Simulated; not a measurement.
A set of 12 reactions (isomerisation), with CCSD(T)/CBS values in kJ/mol:

```json
{"reaction": "`CC[SiH2]CO` → `CC(C)O[SiH3]`", "ΔE": "-104.9"}
{"reaction": "`CC(=O)[SiH2][SiH3]` → `C=C[SiH2]O[SiH3]`", "ΔE": "-235.3"}
{"reaction": "`CC(=O)[SiH2][SiH3]` → `C=CO[SiH2][SiH3]`", "ΔE": "-52.5"}
{"reaction": "`CC[SiH2]CO` → `CCO[SiH2]C`", "ΔE": "-139.2"}
{"reaction": "`N=C([SiH3])CS` → `N/C=C/[SiH2]S`", "ΔE": "-128.8"}
{"reaction": "`CB[SiH2]OC` → `B[SiH](C)OC`", "ΔE": "4.5"}
{"reaction": "`CB[SiH2]OC` → `B[SiH2]OCC`", "ΔE": "37.0"}
{"reaction": "`CC[SiH2]CO` → `COCC[SiH3]`", "ΔE": "45.5"}
{"reaction": "`C[Si](O)O`• → `C[SiH]([O])O`•", "ΔE": "109.7"}
{"reaction": "`CC[SiH2]CO` → `CCC[SiH2]O`", "ΔE": "-166.4"}
{"reaction": "`Cc1ccccc1C(=O)O` → `COC(=O)c1ccccc1`", "ΔE": "41.6"}
{"reaction": "`CC[SiH2]CO` → `CC(C)(O)[SiH3]`", "ΔE": "5.9"}
```

Gas-phase electronic energies from the program, PBE0-D4/def2-TZVP geometries. CBS: MP2 limit from def2 TZ/QZ plus the TZ coupled-cluster correction, frozen cores. DFT in def2-TZVPP. B3LYP here is the variant with VWN-RPA as its local correlation; programs differ in this. No spin–orbit coupling; open shells (•) take unrestricted orbitals. Each species was taken in one conformer, which may not be the lowest.

Problem. Give the mean, mean absolute and largest difference (level minus CCSD(T)/CBS, kJ/mol) for: PBE-D4, r2SCAN-D4, ωB97X-V, ωB97M-V, PBE, B3LYP, HF/def2-TZVPP, MP2/def2-TZVPP, CCSD/def2-TZVPP, CCSD(T)/def2-TZVPP, HF/def2-QZVPP, MP2/def2-QZVPP, SCS-MP2/def2-QZVPP, CCSD/CBS(def2). (Estimate.)

Solution. The program gave:
| level | mean | mean absolute | largest |
| --- | --- | --- | --- |
| PBE-D4 | 12.2 | 13.5 | 60.6 |
| r2SCAN-D4 | 2.6 | 7.0 | 25.8 |
| ωB97X-V | 1.4 | 5.8 | 21.7 |
| ωB97M-V | 0.6 | 4.1 | -16.0 |
| PBE | 11.4 | 13.8 | 61.6 |
| B3LYP | -0.5 | 7.3 | -16.6 |
| HF/def2-TZVPP | -17.9 | 18.5 | -70.3 |
| MP2/def2-TZVPP | 0.4 | 4.6 | 24.2 |
| CCSD/def2-TZVPP | -2.4 | 3.2 | -14.6 |
| CCSD(T)/def2-TZVPP | 0.0 | 3.0 | -8.7 |
| HF/def2-QZVPP | -18.5 | 19.2 | -68.6 |
| MP2/def2-QZVPP | 0.1 | 6.3 | 29.7 |
| SCS-MP2/def2-QZVPP | -2.6 | 4.4 | -13.4 |
| CCSD/CBS(def2) | -2.4 | 2.7 | -7.2 |

The largest T1 diagnostic in the set is 0.018, for `C[SiH]([O])O`• (customary mark 0.045).

CCSD(T)/CBS is a level of theory with its own doubt, and the functionals carry their triple-zeta basis error, so these figures describe this set and don't rank the functionals.

Wall-clock times of runs on species here (9 to 18 atoms): PBE-D4/def2-TZVPP single point (18 runs), 2.2 to 4.3 s each on 2 to 4 threads, plus one NVIDIA H100 GPU for 2 of the runs; wB97X-V/def2-TZVPP single point (18 runs), 3.7 to 17 s each on 2 to 4 threads, plus one NVIDIA H100 GPU for 2 of the runs; MP2/def2-QZVPP single point (18 runs), 8.5 to 43 s each on 2 to 4 threads, plus one NVIDIA H100 GPU for 2 of the runs; CCSD(T)/def2-TZVPP single point (18 runs), 37 s to 17 min each on 2 to 4 threads, plus one NVIDIA H100 GPU for 2 of the runs. They ran on various AMD EPYC, Arm Neoverse and Intel Xeon processors (where recorded). Some hosts and some GPUs were shared with other jobs. The program was a development build.
